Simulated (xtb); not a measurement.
The xtb input:
```
$ xtb mol.xyz --gfn 1 --chrg 1 --json

# file mol.xyz
16

Si    -1.16448978    -0.13359737     1.90481182
Si     0.04780981     0.02046021    -0.08473223
Si    -0.01304980     2.34876037    -0.68009376
Si    -1.12709623    -1.42875830    -1.59944141
Si     2.22380649    -0.80742546     0.51158211
H     -1.78466999     0.91558987     2.72648815
H     -1.52644069    -1.30815609     2.71237428
H      0.57734654     3.13673348     0.39939263
H      0.75016653     2.51647866    -1.91175809
H     -1.40372408     2.74963630    -0.88134664
H     -0.55422175    -1.25083498    -2.92795835
H     -0.98770975    -2.81265771    -1.15596034
H     -2.53899570    -1.04960998    -1.58943093
H      2.66879956    -0.09915926     1.71044416
H      2.13551211    -2.23725306     0.79221083
H      3.12621007    -0.55291943    -0.60422692
```

Q: Estimate the partial charges in atom order that xtb 6.7.1 with GFN1-xTB returns for this input.

A: Si1 0.47, Si2 -0.01, Si3 0.30, Si4 0.30, Si5 0.30, H6 -0.01, H7 -0.01, H8 -0.04, H9 -0.03, H10 -0.04, H11 -0.03, H12 -0.04, H13 -0.04, H14 -0.04, H15 -0.04, H16 -0.03

Q: Estimate the HOMO-LUMO gap that GFN1-xTB returns for this input.

A: 1.84 eV

Q: Predict the total energy from GFN1-xTB.

A: -14.6730 Eh
